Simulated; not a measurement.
The gradient vanishes at this geometry of [ClH2Si]+ (point group C2v).

```xyz
4

Si    -0.1389     0.0006    -0.0019
Cl     1.8044    -0.0082     0.0254
H     -0.8269     1.2915    -0.0152
H     -0.8387    -1.2839    -0.0082
```
Charge +1, spin multiplicity 1.

Minimum or saddle, according to CAM-B3LYP/def2-TZVP, unrestricted as run?

Minimum. Harmonic wavenumbers (cm⁻¹): 632, 682, 710, 952, 2324, 2383. No other multiplicity that converged ends lower. At this point <S²> = 0.00.
